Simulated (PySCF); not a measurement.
InMe2(malonaldehydate), C5H9InO2.
Bonds: In1–C2, In1–C6, In1–O10, In1–O14, O10–C11, C11–C12, C12–C13, C13–O14. Hydrogens: H3, H4, H5 on C2; H7, H8, H9 on C6; H15 on C11; H16 on C12; H17 on C13.

Method: PySCF 2.14.0, PBE0-D3(BJ)/def2-SVP geometry optimisation, gas phase, def2 core potentials past Kr.

Task: What internal coordinates does the optimisation give?

Result: 
```json
{"bond": "In1–C2, In1–C6", "length (Å)": "2.145"}
{"bond": "In1–O10, In1–O14", "length (Å)": "2.206"}
{"bond": "C2–H3 and 5 like bonds", "length (Å)": "1.099"}
{"bond": "O10–C11, C13–O14", "length (Å)": "1.259"}
{"bond": "C11–C12, C12–C13", "length (Å)": "1.402"}
{"bond": "C11–H15, C13–H17", "length (Å)": "1.109"}
{"bond": "C12–H16", "length (Å)": "1.091"}
```

Bonds in one row agree within 0.01 Å and their mean is given. A selection of angles:
```json
{"angle": "C2–In1–C6", "degrees": "141.5"}
{"angle": "C2–In1–O10", "degrees": "104.5"}
{"angle": "C2–In1–O14", "degrees": "103.4"}
{"angle": "O10–In1–O14", "degrees": "84.9"}
{"angle": "In1–O10–C11", "degrees": "126.4"}
{"angle": "O10–C11–C12", "degrees": "128.4"}
{"angle": "C11–C12–C13", "degrees": "125.5"}
```

Dihedral angles: C2–In1–O10–C11 -103° (anticlinal); C2–In1–O14–C13 104° (anticlinal); In1–O10–C11–C12 0° (synperiplanar); O10–C11–C12–C13 0° (synperiplanar); C11–C12–C13–O14 0° (synperiplanar); C12–C13–O14–In1 0° (synperiplanar). The mirror-image conformer, all signs reversed, is as good.

In1 (indium bonded to 2 C and 2 O) has angles from 84.9° to 141.5°.

Point group: C2 (every atom within 0.08 Å of its image). Not checked by PBE0-D3(BJ)/def2-SVP frequencies. One conformer, not necessarily the lowest.

The PBE0-D3(BJ)/def2-SVP geometry optimisation behind this (17 atoms in its input) took 2.8 min on one thread of Arm Neoverse V1, with a peak memory of 0.7 GiB. The host was shared, so the time is rough.
